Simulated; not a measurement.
input.yaml

```yaml
crystal:
  periodic: [false, false, false]
  atoms:
    - { symbol: C, position_ang: [-1.4451, 0.2496, 1.3812] }
    - { symbol: "N", position_ang: [-0.692, 0.6091, 0.1924] }
    - { symbol: C, position_ang: [-1.4476, 0.69135, -0.82435] }
    - { symbol: F, position_ang: [-2.76764, 0.38406, -0.78809] }
    - { symbol: Si, position_ang: [-0.77322, 1.09886, -2.54537] }
    - { symbol: H, position_ang: [-2.0186, -0.6433, 1.247] }
    - { symbol: H, position_ang: [-0.8542, 0.2682, 2.2807] }
    - { symbol: H, position_ang: [-2.2112, 1.0911, 1.4979] }
    - { symbol: H, position_ang: [0.24091, 0.05747, -2.97834] }
    - { symbol: H, position_ang: [-0.15458, 2.4158, -2.5663] }
    - { symbol: H, position_ang: [-1.85613, 1.08058, -3.54782] }
basis:
  gaussian: { orbitals: "6-31G*" }
hamiltonian:
  xc: b3lyp
relax:
  f_tol: 0.015
  max_steps: 40
```

Launched with:

```bash
$ dft run input.yaml --threads 1 --pin off --max-ram 2048MiB --backend cpu --events-out ev --progress --plain --runs-dir out
```

Hardware: 1 thread of AMD EPYC (Zen 3), with other jobs on the host.

Roughly how long does this run take, and how much memory?

2.9 min, with a peak of 0.2 GiB, for 20 ionic steps.
